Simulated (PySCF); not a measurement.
Circular dichroism: `[CH3][Ge@H]1[CH2]C(=O)[C@@H](F)[CH2]1`, C$_{5}$H$_{9}$FGeO

Geometry (Å), atoms numbered from 1 in this order:
```xyz
17

C     2.334   -0.222    0.575
Ge    0.532    0.569    0.757
C    -0.205    1.253   -0.974
C    -1.508    0.533   -1.022
O    -2.583    1.011   -1.267
C    -1.337   -0.904   -0.527
F    -0.260   -1.474   -1.193
C    -0.938   -0.780    0.932
H     2.642   -0.690    1.505
H     2.316   -0.977   -0.206
H     3.065    0.536    0.312
H     0.480    1.626    1.841
H     0.428    0.900   -1.788
H    -0.346    2.326   -1.073
H    -2.212   -1.529   -0.724
H    -1.779   -0.416    1.518
H    -0.635   -1.749    1.324
```

Method used: TDDFT PBE0/def2-SVPD circular dichroism and optical rotation, one conformer, gas phase (PySCF). Geometry: GFN2-xTB.

The calculation is non-relativistic, which matters for the atoms heavier than Zn. States above about 7.3 eV (minus the energy of the highest occupied orbital) lie near or above the ionisation threshold and depend on the basis.

Task: Assign R or S to each stereocentre.

Result: Ge2 S, C6 R.

Task: Which excitations and rotatory strengths does the calculation give?

Result: Rotatory strengths R in 10⁻⁴⁰ esu² cm², velocity form and length form (origin at the centre of mass); f in length form.
| state | E (eV) | λ (nm) | f | R (velocity) | R (length) | main |
| --- | --- | --- | --- | --- | --- | --- |
| 1 | 4.23 | 293 | 0.001 | +24.1 | +23.4 | HOMO→LUMO 0.96 |
| 2 | 6.37 | 195 | 0.020 | -20.5 | -20.5 | HOMO−1→LUMO 0.97 |
| 3 | 6.79 | 183 | 0.063 | +20.9 | +21.4 | HOMO−2→LUMO 0.81, HOMO−3→LUMO 0.11 |
| 4 | 6.87 | 180 | 0.025 | -21.1 | -20.8 | HOMO→LUMO+2 0.63, HOMO→LUMO+1 0.29 |
| 5 | 7.04 | 176 | 0.003 | -7.1 | -7.4 | HOMO→LUMO+1 0.63, HOMO→LUMO+2 0.30 |
| 6 | 7.15 | 173 | 0.004 | -16.5 | -15.7 | HOMO−3→LUMO 0.72, HOMO−2→LUMO 0.12 |
| 7 | 7.23 | 172 | 0.025 | -2.9 | -2.9 | HOMO→LUMO+3 0.77, HOMO−3→LUMO 0.13 |
| 8 | 7.48 | 166 | 0.008 | +9.1 | +10.2 | HOMO→LUMO+4 0.91 |
| 9 | 7.82 | 158 | 0.007 | -2.5 | -3.0 | HOMO→LUMO+5 0.93 |
| 10 | 7.97 | 156 | 0.009 | -9.7 | -9.3 | HOMO→LUMO+6 0.65, HOMO−1→LUMO+1 0.13 |
| 11 | 8.00 | 155 | 0.011 | +3.1 | +2.9 | HOMO−4→LUMO 0.49, HOMO−5→LUMO 0.19 |
| 12 | 8.05 | 154 | 0.042 | +11.5 | +11.5 | HOMO−1→LUMO+1 0.68 |

Among the states computed, the strongest CD band (largest |R|) is state 1. The largest dissymmetry factor in size, g = 4R/(D+G), with D and G the electric and magnetic dipole strengths, is +0.11 for state 1 (velocity form, f = 0.001), among bands with |R| over 0.5. The mirror image has the same energies and oscillator strengths and all R with the opposite sign.

Run time: the PySCF run behind this (17 atoms in its input) took 2.3 min of wall time on one thread of Arm Neoverse V1, with a peak memory of 1.1 GiB. The host was shared, so the time is rough.
